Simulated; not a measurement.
The fluorine ion F2+, 7 electrons, occupied as [He] 2s2 2p3.

Method: scalar-relativistic Kohn-Sham, PBE, spin-polarised, spherical densities, point nucleus; open shells are filled with parallel spins first; computed with a radial shooting solver on a logarithmic mesh with Libxc functionals.

Energy parts (eV):
part                     energy
total                 -2661.811
kinetic                2661.832
electron-nucleus      -6098.068
Hartree                1027.843
exchange-correlation   -253.419

Orbitals (lengths in bohr, moments of r in powers of bohr):
orbital	occ.	eigenvalue (eV)	<r^2>	<r^4>
1s up	1	-710.4158	0.04208	0.004629
1s down	1	-707.5585	0.04174	0.004545
2s up	1	-70.4451	0.9846	1.773
2s down	1	-63.2905	1.050	2.057
2p up	3	-51.5659	0.9728	2.052
2p down	0	-44.2666	1.090	2.656

The highest occupied level is 2p up at -51.566 eV. The density falls to 0.001 e/bohr^3 at r = 2.45 bohr. For comparison, the ionisation energy in NIST's Atomic Spectra Database is 62.708 eV (semi-empirical). In exact Kohn-Sham theory the highest level is minus the ionisation energy, but local and semilocal functionals leave it too shallow, through self-interaction and a potential that decays too fast; potentials with the right tail come closer. Summed over all electrons, <r^2> = 5.037 bohr^2, which gives a Langevin (diamagnetic) susceptibility term of -3.99 x 10^-6 cm^3/mol.

The run behind this took 0.09 s of wall time on one thread (processor not recorded).
